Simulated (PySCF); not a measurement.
## Structure elucidation problem

Molecular formula: C₂H₁₂Si₄. Simulated spectra:

1H NMR (400 MHz, computed): δ 4.67 (m, 2H), 4.43 (m, 2H), 4.31 (m, 1H), 3.63 (d, 3H), 1.68 (m, 1H), 1.40 (d, 3H).

13C{1H} NMR (computed): δ 21.8 (CH3), 11.2 (CH).

[PySCF 2.14.0 with density-fitted response routines: GIAO PBE0/pcSseg-1 shieldings; geometry: GFN2-xTB; one computed conformer; in vacuum; non-relativistic Hamiltonian; averaged over atoms made equivalent by symmetry, fast rotation or ring inversion]

Shifts are taken against calculated references (same method and geometry level): TMS for 1H (σ = 31.72 ppm) and 13C (σ = 186.93 ppm).

Q: Which candidate is it?
A. C[Si@@H]1[SiH2]C[Si@@H]1[SiH3]
B. C[C@H]1[SiH2][Si@H]([SiH3])[SiH2]1
C. [SiH3][Si]1([SiH3])CC[SiH2]1

A: B. 

1. The formula gives 1 degree of unsaturation (1 ring in the answer).
2. 2 carbon signals for 2 carbons: no two carbons are equivalent.
3. Carbon types of the structure: 1 × CH, 1 × CH3, leaving 8 H on heteroatoms.
4. δC 21.8: methyl carbon; saturated and bonded to C and H only.
5. δC 11.2: sp3 CH bonded to 2 Si; an electropositive neighbour leaves it electron-rich and shielded.
6. δH 3.63: hydrogen on a silicon bonded to Si.
7. δH 1.68: hydrogen on an sp3 CH bonded to 2 Si.
8. δH 1.40: hydrogen on a methyl carbon.

The others: C[Si@@H]1[SiH2]C[Si@@H]1[SiH3] would give 8 signals for carbon-bound and other non-exchanging H, not 6; [SiH3][Si]1([SiH3])CC[SiH2]1 would give 4 signals for carbon-bound and other non-exchanging H, not 6.

Shifts are as computed. Against solution values, carbons near 30 ppm lie about +3 ppm off and those near 130 ppm about +5 ppm. Of 1211 compounds with measured shifts, 218 miss one by over three times the rms of a fit or turn the order of signals round; such compounds aren't used in these exercises. Multiplicities follow the n + 1 count of equivalent neighbours, as no J values were calculated; m marks all less simple cases, F and P coupling included.

Run times: 3 timed runs behind this (PBE0/pcSseg-1 NMR shielding; inputs of 18 atoms) needed 72 s to 2.1 min of wall time each, on one thread of Intel Xeon at 2.5 GHz or Intel Xeon at 2.7 GHz. The hosts were shared with other jobs.
